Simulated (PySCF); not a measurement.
PySCF job for Cl3Sc, SMILES [Cl][Sc-]([Cl])[Cl] (connectivity only; charge and spin as stated), charge -1, multiplicity 2, PBE/def2-TZVPD. Geometry: B3LYP-D3(BJ)/def2-SVPD. The spin state was assumed, not searched.

```python
import numpy as np
from pyscf import gto, scf, dft, lo
from pyscf.data import radii
from pyscf.prop.polarizability import uks as pol

mol = gto.M(
    atom='''
    Sc   -0.00000000    0.00000000    0.00000000
    Cl    2.40726345    0.00000000    0.00000000
    Cl   -1.20363172    2.08475130    0.00000000
    Cl   -1.20363172   -2.08475130    0.00000000
    ''',
    basis='def2-TZVPD',
    charge=-1,
    spin=1,
    max_memory=1600,
    verbose=4,
)
mf = dft.UKS(mol, xc='pbe').density_fit(auxbasis='def2-universal-jkfit')
mf.grids.level = 3
mf.conv_tol = 1e-10
mf.max_cycle = 100
mf.kernel()
fine, coarse = mf.grids, dft.Grids(mol).set(level=1).build(with_non0tab=True)
for _ in range(3):  # follow internal instabilities
    mf.grids = coarse
    mo, _, stable, _ = mf.stability(return_status=True, nroots=4)
    mf.grids = fine
    if stable:
        break
    mf.kernel(mf.make_rdm1(mo, mf.mo_occ))
mf.analyze()

# [left out here: the lines that compute and print the populations, bond orders and multipoles]
```

Log of the run:

```
[...]
spin_pop of  2 Cl 6pz       0.00001
spin_pop of  2 Cl 7px       0.00000
spin_pop of  2 Cl 7py       0.00000
spin_pop of  2 Cl 7pz       0.00001
spin_pop of  2 Cl 3dxy      0.00013
spin_pop of  2 Cl 3dyz      0.00006
spin_pop of  2 Cl 3dz^2     0.00060
spin_pop of  2 Cl 3dxz      0.00002
spin_pop of  2 Cl 3dx2-y2    0.00005
spin_pop of  2 Cl 4dxy      0.00002
spin_pop of  2 Cl 4dyz      0.00006
spin_pop of  2 Cl 4dz^2     0.00014
spin_pop of  2 Cl 4dxz      0.00002
spin_pop of  2 Cl 4dx2-y2    0.00002
spin_pop of  2 Cl 5dxy      0.00002
spin_pop of  2 Cl 5dyz      0.00007
spin_pop of  2 Cl 5dz^2     0.00019
spin_pop of  2 Cl 5dxz      0.00002
spin_pop of  2 Cl 5dx2-y2    0.00001
spin_pop of  2 Cl 4f-3      0.00000
spin_pop of  2 Cl 4f-2      0.00000
spin_pop of  2 Cl 4f-1      0.00001
spin_pop of  2 Cl 4f+0      0.00000
spin_pop of  2 Cl 4f+1      0.00000
spin_pop of  2 Cl 4f+2      0.00000
spin_pop of  2 Cl 4f+3      0.00000
spin_pop of  3 Cl 1s        0.00000
spin_pop of  3 Cl 2s        0.00000
spin_pop of  3 Cl 3s        0.00123
spin_pop of  3 Cl 4s        0.00020
spin_pop of  3 Cl 5s        0.00004
spin_pop of  3 Cl 6s        0.00006
spin_pop of  3 Cl 2px      -0.00000
spin_pop of  3 Cl 2py      -0.00000
spin_pop of  3 Cl 2pz      -0.00000
spin_pop of  3 Cl 3px      -0.00323
spin_pop of  3 Cl 3py      -0.00538
spin_pop of  3 Cl 3pz      -0.00592
spin_pop of  3 Cl 4px       0.00004
spin_pop of  3 Cl 4py       0.00006
spin_pop of  3 Cl 4pz       0.00021
spin_pop of  3 Cl 5px       0.00001
spin_pop of  3 Cl 5py       0.00000
spin_pop of  3 Cl 5pz       0.00007
spin_pop of  3 Cl 6px       0.00000
spin_pop of  3 Cl 6py       0.00000
spin_pop of  3 Cl 6pz       0.00001
spin_pop of  3 Cl 7px       0.00000
spin_pop of  3 Cl 7py       0.00000
spin_pop of  3 Cl 7pz       0.00001
spin_pop of  3 Cl 3dxy      0.00013
spin_pop of  3 Cl 3dyz      0.00006
spin_pop of  3 Cl 3dz^2     0.00060
spin_pop of  3 Cl 3dxz      0.00002
spin_pop of  3 Cl 3dx2-y2    0.00005
spin_pop of  3 Cl 4dxy      0.00002
spin_pop of  3 Cl 4dyz      0.00006
spin_pop of  3 Cl 4dz^2     0.00014
spin_pop of  3 Cl 4dxz      0.00002
spin_pop of  3 Cl 4dx2-y2    0.00002
spin_pop of  3 Cl 5dxy      0.00002
spin_pop of  3 Cl 5dyz      0.00007
spin_pop of  3 Cl 5dz^2     0.00019
spin_pop of  3 Cl 5dxz      0.00002
spin_pop of  3 Cl 5dx2-y2    0.00001
spin_pop of  3 Cl 4f-3      0.00000
spin_pop of  3 Cl 4f-2      0.00000
spin_pop of  3 Cl 4f-1      0.00001
spin_pop of  3 Cl 4f+0      0.00000
spin_pop of  3 Cl 4f+1      0.00000
spin_pop of  3 Cl 4f+2      0.00000
spin_pop of  3 Cl 4f+3      0.00000
 ** Mulliken Spin Density (per atom)  **
spin density of  0 Sc =      1.03336
spin density of  1 Cl =     -0.01112
spin density of  2 Cl =     -0.01112
spin density of  3 Cl =     -0.01112
 ** Mulliken pop alpha/beta on meta-lowdin orthogonal AOs **
 ** Mulliken pop       alpha | beta **
pop of  0 Sc 1s        1.00000 | 1.00000
pop of  0 Sc 2s        0.99991 | 0.99991
pop of  0 Sc 3s        0.99991 | 0.99990
pop of  0 Sc 4s        0.45004 | 0.13788
pop of  0 Sc 5s        0.00573 | 0.00219
pop of  0 Sc 6s        0.00046 | 0.00009
pop of  0 Sc 2px       0.99998 | 0.99998
pop of  0 Sc 2py       0.99998 | 0.99998
pop of  0 Sc 2pz       0.99998 | 0.99998
pop of  0 Sc 3px       0.99989 | 0.99988
pop of  0 Sc 3py       0.99989 | 0.99988
pop of  0 Sc 3pz       0.99994 | 0.99993
pop of  0 Sc 4px       0.00223 | 0.00197
pop of  0 Sc 4py       0.00223 | 0.00197
pop of  0 Sc 4pz       0.00558 | 0.00328
pop of  0 Sc 5px       0.00099 | 0.00094
pop of  0 Sc 5py       0.00099 | 0.00094
pop of  0 Sc 5pz       0.00010 | 0.00012
pop of  0 Sc 6px       0.00010 | 0.00009
pop of  0 Sc 6py       0.00010 | 0.00009
pop of  0 Sc 6pz       0.00012 | 0.00009
pop of  0 Sc 3dxy      0.15286 | 0.14471
pop of  0 Sc 3dyz      0.06454 | 0.05779
pop of  0 Sc 3dz^2     0.72181 | 0.04482
pop of  0 Sc 3dxz      0.06454 | 0.05779
pop of  0 Sc 3dx2-y2    0.15285 | 0.14470
pop of  0 Sc 4dxy      0.00090 | 0.00089
pop of  0 Sc 4dyz      0.00047 | 0.00032
pop of  0 Sc 4dz^2     0.00386 | 0.00009
pop of  0 Sc 4dxz      0.00047 | 0.00032
pop of  0 Sc 4dx2-y2    0.00090 | 0.00089
pop of  0 Sc 5dxy      0.00019 | 0.00020
pop of  0 Sc 5dyz      0.00006 | 0.00005
pop of  0 Sc 5dz^2     0.00300 | 0.00007
pop of  0 Sc 5dxz      0.00006 | 0.00005
pop of  0 Sc 5dx2-y2    0.00019 | 0.00020
pop of  0 Sc 6dxy      0.00004 | 0.00004
pop of  0 Sc 6dyz      0.00000 | 0.00000
pop of  0 Sc 6dz^2     0.00055 | 0.00001
pop of  0 Sc 6dxz      0.00000 | 0.00000
pop of  0 Sc 6dx2-y2    0.00004 | 0.00004
pop of  0 Sc 4f-3      0.00061 | 0.00060
pop of  0 Sc 4f-2      0.00024 | 0.00023
pop of  0 Sc 4f-1      0.00005 | 0.00008
pop of  0 Sc 4f+0      0.00014 | 0.00024
pop of  0 Sc 4f+1      0.00005 | 0.00008
pop of  0 Sc 4f+2      0.00024 | 0.00023
pop of  0 Sc 4f+3      0.00043 | 0.00038
pop of  1 Cl 1s        0.99999 | 0.99999
pop of  1 Cl 2s        0.99982 | 0.99982
pop of  1 Cl 3s        0.96483 | 0.96360
pop of  1 Cl 4s        0.00084 | 0.00064
pop of  1 Cl 5s        0.00028 | 0.00024
pop of  1 Cl 6s        0.00013 | 0.00006
pop of  1 Cl 2px       0.99994 | 0.99994
pop of  1 Cl 2py       0.99994 | 0.99994
pop of  1 Cl 2pz       0.99994 | 0.99994
pop of  1 Cl 3px       0.90349 | 0.90993
pop of  1 Cl 3py       0.95693 | 0.95909
pop of  1 Cl 3pz       0.95120 | 0.95711
pop of  1 Cl 4px       0.00078 | 0.00071
pop of  1 Cl 4py       0.00163 | 0.00160
pop of  1 Cl 4pz       0.00186 | 0.00164
pop of  1 Cl 5px       0.00007 | 0.00007
pop of  1 Cl 5py       0.00013 | 0.00012
pop of  1 Cl 5pz       0.00024 | 0.00017
pop of  1 Cl 6px       0.00011 | 0.00010
pop of  1 Cl 6py       0.00003 | 0.00003
pop of  1 Cl 6pz       0.00004 | 0.00003
pop of  1 Cl 7px       0.00002 | 0.00002
pop of  1 Cl 7py       0.00002 | 0.00002
pop of  1 Cl 7pz       0.00003 | 0.00002
pop of  1 Cl 3dxy      0.00058 | 0.00057
pop of  1 Cl 3dyz      0.00000 | 0.00000
pop of  1 Cl 3dz^2     0.00099 | 0.00039
pop of  1 Cl 3dxz      0.00066 | 0.00058
pop of  1 Cl 3dx2-y2    0.00135 | 0.00118
pop of  1 Cl 4dxy      0.00022 | 0.00021
pop of  1 Cl 4dyz      0.00000 | 0.00000
pop of  1 Cl 4dz^2     0.00017 | 0.00004
pop of  1 Cl 4dxz      0.00026 | 0.00018
pop of  1 Cl 4dx2-y2    0.00017 | 0.00015
pop of  1 Cl 5dxy      0.00021 | 0.00019
pop of  1 Cl 5dyz      0.00000 | 0.00000
pop of  1 Cl 5dz^2     0.00019 | 0.00000
pop of  1 Cl 5dxz      0.00023 | 0.00015
pop of  1 Cl 5dx2-y2    0.00009 | 0.00007
pop of  1 Cl 4f-3      0.00003 | 0.00003
pop of  1 Cl 4f-2      0.00000 | 0.00000
pop of  1 Cl 4f-1      0.00000 | 0.00000
pop of  1 Cl 4f+0      0.00001 | 0.00001
pop of  1 Cl 4f+1      0.00004 | 0.00003
pop of  1 Cl 4f+2      0.00002 | 0.00002
pop of  1 Cl 4f+3      0.00004 | 0.00004
pop of  2 Cl 1s        0.99999 | 0.99999
pop of  2 Cl 2s        0.99982 | 0.99982
pop of  2 Cl 3s        0.96483 | 0.96360
pop of  2 Cl 4s        0.00084 | 0.00064
pop of  2 Cl 5s        0.00028 | 0.00024
pop of  2 Cl 6s        0.00013 | 0.00006
pop of  2 Cl 2px       0.99994 | 0.99994
pop of  2 Cl 2py       0.99994 | 0.99994
pop of  2 Cl 2pz       0.99994 | 0.99994
pop of  2 Cl 3px       0.94357 | 0.94680
pop of  2 Cl 3py       0.91685 | 0.92222
pop of  2 Cl 3pz       0.95119 | 0.95711
pop of  2 Cl 4px       0.00142 | 0.00137
pop of  2 Cl 4py       0.00099 | 0.00093
pop of  2 Cl 4pz       0.00186 | 0.00164
pop of  2 Cl 5px       0.00012 | 0.00011
pop of  2 Cl 5py       0.00009 | 0.00008
pop of  2 Cl 5pz       0.00024 | 0.00017
pop of  2 Cl 6px       0.00005 | 0.00005
pop of  2 Cl 6py       0.00009 | 0.00008
pop of  2 Cl 6pz       0.00004 | 0.00003
pop of  2 Cl 7px       0.00002 | 0.00002
pop of  2 Cl 7py       0.00002 | 0.00002
pop of  2 Cl 7pz       0.00003 | 0.00002
pop of  2 Cl 3dxy      0.00115 | 0.00103
pop of  2 Cl 3dyz      0.00049 | 0.00044
pop of  2 Cl 3dz^2     0.00099 | 0.00039
pop of  2 Cl 3dxz      0.00016 | 0.00015
pop of  2 Cl 3dx2-y2    0.00077 | 0.00073
pop of  2 Cl 4dxy      0.00019 | 0.00016
pop of  2 Cl 4dyz      0.00020 | 0.00014
pop of  2 Cl 4dz^2     0.00017 | 0.00004
pop of  2 Cl 4dxz      0.00007 | 0.00005
pop of  2 Cl 4dx2-y2    0.00021 | 0.00020
pop of  2 Cl 5dxy      0.00012 | 0.00010
pop of  2 Cl 5dyz      0.00018 | 0.00011
pop of  2 Cl 5dz^2     0.00019 | 0.00000
pop of  2 Cl 5dxz      0.00006 | 0.00004
pop of  2 Cl 5dx2-y2    0.00018 | 0.00016
pop of  2 Cl 4f-3      0.00003 | 0.00003
pop of  2 Cl 4f-2      0.00002 | 0.00002
pop of  2 Cl 4f-1      0.00003 | 0.00002
pop of  2 Cl 4f+0      0.00001 | 0.00001
pop of  2 Cl 4f+1      0.00001 | 0.00001
pop of  2 Cl 4f+2      0.00001 | 0.00001
pop of  2 Cl 4f+3      0.00004 | 0.00004
pop of  3 Cl 1s        0.99999 | 0.99999
pop of  3 Cl 2s        0.99982 | 0.99982
pop of  3 Cl 3s        0.96483 | 0.96360
pop of  3 Cl 4s        0.00084 | 0.00064
pop of  3 Cl 5s        0.00028 | 0.00024
pop of  3 Cl 6s        0.00013 | 0.00006
pop of  3 Cl 2px       0.99994 | 0.99994
pop of  3 Cl 2py       0.99994 | 0.99994
pop of  3 Cl 2pz       0.99994 | 0.99994
pop of  3 Cl 3px       0.94357 | 0.94680
pop of  3 Cl 3py       0.91685 | 0.92222
pop of  3 Cl 3pz       0.95119 | 0.95711
pop of  3 Cl 4px       0.00142 | 0.00137
pop of  3 Cl 4py       0.00099 | 0.00093
pop of  3 Cl 4pz       0.00186 | 0.00164
pop of  3 Cl 5px       0.00012 | 0.00011
pop of  3 Cl 5py       0.00009 | 0.00008
pop of  3 Cl 5pz       0.00024 | 0.00017
pop of  3 Cl 6px       0.00005 | 0.00005
pop of  3 Cl 6py       0.00009 | 0.00008
pop of  3 Cl 6pz       0.00004 | 0.00003
pop of  3 Cl 7px       0.00002 | 0.00002
pop of  3 Cl 7py       0.00002 | 0.00002
pop of  3 Cl 7pz       0.00003 | 0.00002
pop of  3 Cl 3dxy      0.00115 | 0.00103
pop of  3 Cl 3dyz      0.00049 | 0.00044
pop of  3 Cl 3dz^2     0.00099 | 0.00039
pop of  3 Cl 3dxz      0.00016 | 0.00015
pop of  3 Cl 3dx2-y2    0.00077 | 0.00073
pop of  3 Cl 4dxy      0.00019 | 0.00016
pop of  3 Cl 4dyz      0.00020 | 0.00014
pop of  3 Cl 4dz^2     0.00017 | 0.00004
pop of  3 Cl 4dxz      0.00007 | 0.00005
pop of  3 Cl 4dx2-y2    0.00021 | 0.00020
pop of  3 Cl 5dxy      0.00012 | 0.00010
pop of  3 Cl 5dyz      0.00018 | 0.00011
pop of  3 Cl 5dz^2     0.00019 | 0.00000
pop of  3 Cl 5dxz      0.00006 | 0.00004
pop of  3 Cl 5dx2-y2    0.00018 | 0.00016
pop of  3 Cl 4f-3      0.00003 | 0.00003
pop of  3 Cl 4f-2      0.00002 | 0.00002
pop of  3 Cl 4f-1      0.00003 | 0.00002
pop of  3 Cl 4f+0      0.00001 | 0.00001
pop of  3 Cl 4f+1      0.00001 | 0.00001
pop of  3 Cl 4f+2      0.00001 | 0.00001
pop of  3 Cl 4f+3      0.00004 | 0.00004
In total            37.00000 | 36.00000
 [note: PySCF takes these on meta-Lowdin orbitals]
 ** Mulliken atomic charges   ( Nelec_alpha | Nelec_beta ) **
charge of  0Sc =      0.75884  (    10.63726      9.60390 )
charge of  1Cl =     -0.58628  (     8.78758      8.79870 )
charge of  2Cl =     -0.58628  (     8.78758      8.79870 )
charge of  3Cl =     -0.58628  (     8.78758      8.79870 )

WARN: System has nonzero charge -1; the dipole moment is origin-dependent.
Location of origin: [0. 0. 0.]

Dipole moment(X, Y, Z, Debye):  0.00008, -0.00001,  0.00000
Mulliken charges [ 0.5655 -0.5218 -0.5218 -0.5218] spin [ 1.1333 -0.0444 -0.0444 -0.0444]
lowdin charges [-0.1974 -0.2675 -0.2675 -0.2675] spin [0.9147 0.0284 0.0284 0.0284]
meta_lowdin charges [ 0.7588 -0.5863 -0.5863 -0.5863] spin [ 1.0334 -0.0111 -0.0111 -0.0111]
bond order Sc1-Cl2: Mayer 0.744, Wiberg (Lowdin) 1.649
bond order Sc1-Cl3: Mayer 0.744, Wiberg (Lowdin) 1.649
bond order Cl2-Cl3: Mayer -0.009, Wiberg (Lowdin) 0.104
bond order Sc1-Cl4: Mayer 0.744, Wiberg (Lowdin) 1.649
bond order Cl2-Cl4: Mayer -0.009, Wiberg (Lowdin) 0.104
bond order Cl3-Cl4: Mayer -0.009, Wiberg (Lowdin) 0.104
dipole / D [ 0.0001 -0.      0.    ] traceless quadrupole (Buckingham) / D A [[-8.1081 -0.      0.    ]
 [-0.     -8.1083  0.    ]
 [ 0.      0.     16.2164]]
ESP charges [ 0.3558 -0.4532 -0.4513 -0.4513]
Isotropic polarizability 126.932444877
Polarizability anisotropy 28.6868473375
```

The calculation finished and met its thresholds. The highest occupied alpha orbital lies above zero (+0.024 hartree), as is common for anions with PBE: at this level the extra electron is held by the finite basis, so the polarizability and quadrupole depend on how diffuse the basis is.
